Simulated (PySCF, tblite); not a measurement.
Species: C3H7F3Si2.
Structure used (PBE0-D3(BJ)/def2-SVP), in Å, numbered top down from 1:
```xyz
15
C3H7F3Si2 angstrom
F      2.6306    0.4506   -1.4127
C      2.0015    0.3516   -0.2316
F      2.9097   -0.0512    0.6701
F      1.6279    1.5981    0.1198
Si     0.4639   -0.8153   -0.2940
C     -0.9048    0.0487   -1.2693
Si    -1.6567    0.5578    0.4131
C     -0.4734   -0.6272    1.3364
H      0.9440   -2.1601   -0.7270
H     -0.5982    0.8411   -1.9672
H     -1.5536   -0.6595   -1.8099
H     -3.1068    0.2278    0.5659
H     -1.4301    1.9929    0.7493
H      0.0970   -0.2258    2.1867
H     -0.9757   -1.5525    1.6616
```

Jobs on this species (15 atoms, 80 electrons) with PySCF (density fitting). Hardware of each: one thread of an Arm Neoverse V2, shared host. Times come from a shared host and carry two figures at best.

```
                                                             level and settings                                                                                                   work  basis functions  SCF cycles  wall time
                                                                B3LYP/def2-SVPD  10 singlets by full TDDFT, 4 Tamm–Dancoff triplets, polarisability, dynamic polarisability, ΔSCF ions              233           ?          ?
                                                              mPW1PW91/pcSseg-1                                                                     shieldings, ring-centre shieldings              185          13       23 s
                                             PBE0-D3(BJ)/def2-SVP, grid level 1                                           geometry optimisation from a GFN2-xTB start shaken at random              155          66    1.9 min
delta-SCF UKS SCAN, pcX-2 on the ionised atom, pcseg-1 elsewhere, spin-free X2C                                                                          ΔSCF core ionisation, 7 holes              197         103       61 s
                                              PBE0/pcSseg-1, IEF-PCM chloroform                                                                     shieldings, ring-centre shieldings              185          13       23 s
                                                 PBE0/pcSseg-1, IEF-PCM acetone                                        shieldings, ring-centre shieldings, charges and field gradients              185          12       23 s
                                                                  PBE0/pcSseg-1                                        shieldings, ring-centre shieldings, charges and field gradients              185          13       23 s
                                               B3LYP/def2-SVPD, IEF-PCM acetone                                                               6 singlets by full TDDFT, polarisability              233          13       42 s
```

Fill in the missing figures.

- B3LYP/def2-SVPD; 10 singlets by full TDDFT, 4 Tamm–Dancoff triplets, polarisability, dynamic polarisability, ΔSCF ions: 5.1 min, 13 SCF cycles

What do all jobs in the table cost together?

About 10 min; the longest takes about 50 % of that.
